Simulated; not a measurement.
The numbers below are computed, except where a source is named.
Ionisation ladder of berkelium, from Bk44+ to Bk65+. Each ion is in the ground configuration listed by NIST, and IE = E(next ion) - E(this ion). Code: a radial shooting solver on a logarithmic mesh with Libxc functionals. Model: non-relativistic Kohn-Sham, TPSS, spin-polarised, spherical densities, point nucleus; open shells are filled with parallel spins first (spin-orbit coupling, left out, can overturn this in heavy ions); meta-GGA in the generalised Kohn-Sham scheme; relativity is left out, which matters for an element this heavy.

| species | configuration | E (hartree) | IE, Delta-SCF (eV) | -e(HOMO) (eV) | HOMO | <r> HOMO (bohr) | IE, NIST (eV) | kind | error (eV) |
|---|---|---|---|---|---|---|---|---|---|
| Bk44+ | [Kr] 4d10 4f7 | -27948.0764 | 2225.9 | 2187.3 | 4f up | 0.285 | 2140 | theory | +85.9 |
| Bk45+ | [Kr] 4d10 4f6 | -27866.2779 | 2303.6 | 2264.6 | 4f up | 0.283 | 2240 | theory | +63.6 |
| Bk46+ | [Kr] 4d10 4f5 | -27781.6220 | 2382.2 | 2342.8 | 4f up | 0.281 | 2320 | theory | +62.2 |
| Bk47+ | [Kr] 4d10 4f4 | -27694.0766 | 2461.7 | 2421.8 | 4f up | 0.278 | 2410 | theory | +51.7 |
| Bk48+ | [Kr] 4d10 4f3 | -27603.6104 | 2542.0 | 2501.7 | 4f up | 0.276 | 2490 | theory | +52.0 |
| Bk49+ | [Kr] 4d10 4f2 | -27510.1931 | 2623.1 | 2582.4 | 4f up | 0.274 | 2580 | theory | +43.1 |
| Bk50+ | [Kr] 4d10 4f1 | -27413.7955 | 2705.0 | 2663.9 | 4f up | 0.272 | 2670 | theory | +35.0 |
| Bk51+ | [Kr] 4d10 | -27314.3895 | 3093.9 | 3056.5 | 4d | 0.299 | 3080 | theory | +13.9 |
| Bk52+ | [Kr] 4d9 | -27200.6914 | 3168.8 | 3131.3 | 4d down | 0.297 | 3154 | theory | +14.8 |
| Bk53+ | [Kr] 4d8 | -27084.2402 | 3244.0 | 3206.4 | 4d down | 0.296 | 3232 | theory | +12.0 |
| Bk54+ | [Kr] 4d7 | -26965.0249 | 3319.5 | 3281.7 | 4d down | 0.294 | 3315 | theory | +4.5 |
| Bk55+ | [Kr] 4d6 | -26843.0369 | 3395.1 | 3357.2 | 4d down | 0.293 | 3393 | theory | +2.1 |
| Bk56+ | [Kr] 4d5 | -26718.2709 | 3492.1 | 3453.2 | 4d up | 0.291 | 3469 | theory | +23.1 |
| Bk57+ | [Kr] 4d4 | -26589.9391 | 3570.0 | 3531.0 | 4d up | 0.290 | 3630 | theory | -60.0 |
| Bk58+ | [Kr] 4d3 | -26458.7431 | 3648.2 | 3609.1 | 4d up | 0.288 | 3709 | theory | -60.8 |
| Bk59+ | [Kr] 4d2 | -26324.6727 | 3726.7 | 3687.4 | 4d up | 0.287 | 3797 | theory | -70.3 |
| Bk60+ | [Kr] 4d1 | -26187.7196 | 3805.3 | 3766.0 | 4d up | 0.286 | 3877 | theory | -71.7 |
| Bk61+ | [Kr] | -26047.8792 | 4109.9 | 4072.9 | 4p | 0.299 | 4202 | theory | -92.1 |
| Bk62+ | [Ar] 3d10 4s2 4p5 | -25896.8438 | 4183.4 | 4146.8 | 4p down | 0.297 | 4281 | theory | -97.6 |
| Bk63+ | [Ar] 3d10 4s2 4p4 | -25743.1058 | 4255.5 | 4219.8 | 4p down | 0.296 | 4365 | theory | -109.5 |
| Bk64+ | [Ar] 3d10 4s2 4p3 | -25586.7177 | 4352.2 | 4314.5 | 4p up | 0.295 | 4445 | theory | -92.8 |
| Bk65+ | [Ar] 3d10 4s2 4p2 | -25426.7784 | 4426.9 | 4389.7 | 4p up | 0.294 | 4940 | theory | -513.1 |

Reference values: NIST Atomic Spectra Database (exp. = measured, semi-emp. = semi-empirical, theory = theoretical value adopted there). The ionisation energy per charge of the ion left behind rises most, in proportion, at Bk51+ ([Kr] 4d10), from 53.039 to 59.498 eV. Relativity is left out here, which matters for elements this heavy. Open shells are spherical and high-spin; term and fine-structure splittings are not resolved.

Time and hardware: 23 timed runs behind this needed 0.14 to 0.23 s of wall time each (median 0.17 s), on one thread (processor not recorded).
